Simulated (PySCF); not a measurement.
From results back to the method.

Compound: Cu(PH3)(CN), CH3CuNP (singlet state).
SMILES: `N#[C][Cu]<-[PH3]`

The closed-shell ground state was solved 3 times with PySCF (density fitting, gas phase), always in the pcSseg-1 (pcSseg-2 on Cu) basis (146 functions), with these functionals: B3LYP, PBE and PBE0. Geometry: PBE0-D3(BJ)/def2-SVP; no solvent, vibrations or thermal averaging.

```json
{"row": "P", "total energy (Eh)": "-2076.6475", "HOMO (eV)": "-7.44", "LUMO (eV)": "-1.30", "dipole (D)": "10.21"}
{"row": "Q", "total energy (Eh)": "-2076.0757", "HOMO (eV)": "-7.64", "LUMO (eV)": "-1.08", "dipole (D)": "10.36"}
{"row": "R", "total energy (Eh)": "-2076.0651", "HOMO (eV)": "-6.18", "LUMO (eV)": "-1.96", "dipole (D)": "9.84"}
```

Question: Which functional belongs to which row?

Answer: P = B3LYP, Q = PBE0, R = PBE. By rising HOMO–LUMO gap: PBE (GGA) 4.22 eV; B3LYP (global hybrid, 20 % exact exchange) 6.14 eV; PBE0 (global hybrid, 25 % exact exchange) 6.56 eV. Total energies of different functionals aren't bounds to one another; each is stationary for its own functional.

Wall times with 7 atoms in the input: B3LYP/pcSseg-1 Cu:pcSseg-2 NMR shielding, 9.3 s; PBE0/pcSseg-1 Cu:pcSseg-2 NMR shielding, 13 s; PBE/pcSseg-1 Cu:pcSseg-2 NMR shielding, 17 s. They ran on one thread (processor not recorded). Each time covers all that its run computed.
